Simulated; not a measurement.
## Ligand exchange: CH4S2Sn + C2H2BF → Sn(SH)2 + C3H4BF

Gas-phase species: CH4S2Sn `C[S][Sn][SH]`, singlet; C2H2BF `C#CBF`, singlet; Sn(SH)2, singlet; C3H4BF `C#CB(C)F`, singlet. The partners trade CH3 for H: S–CH3 and B–H bonds give way to S–H and B–CH3.

Shapes, held fixed at every level: PBE0-D4/def2-TZVP. Flexible molecules stand in one conformer, not always the lowest. Programs: an electronic-structure code. Electronic energies: no zero-point or thermal term.

| level | kind | ΔE (kJ/mol) | less CCSD(T)/def2-TZVPP |
| --- | --- | --- | --- |
| HF/def2-TZVPP | Hartree–Fock | -83.6 | -6.4 |
| B3LYP-D4/def2-TZVPP | global hybrid | -73.6 | +3.6 |
| PBE0-D4/def2-TZVPP | global hybrid | -78.1 | -0.9 |
| wB97X-V/def2-TZVPP | range-separated hybrid | -79.1 | -1.9 |
| MP2/def2-TZVPP | perturbation theory | -75.4 | +1.8 |
| CCSD/def2-TZVPP | coupled cluster or CI | -80.3 | -3.1 |
| CCSD(T)/def2-TZVPP | coupled cluster or CI | -77.2 | 0.0 |

The highest level, CCSD(T)/def2-TZVPP, gives ΔE = -77.2 kJ/mol; the levels span -83.6 to -73.6. The column of differences is taken from that level and isn't an error. No measured value is set beside it here. For atoms past krypton def2 sets carry core potentials with scalar relativity. Outer-core shells of Sn are correlated, in sets that cover them unevenly.

Time and hardware: 19 timed runs behind this (inputs of 5 to 9 atoms) took 1.3 s to 6 min of wall time each (median 4.6 s), on 2 threads of AMD EPYC 7R13 (where recorded), plus one NVIDIA H100 GPU for 2 of the runs. Some hosts and some GPUs were shared with other jobs. The program was a development build.
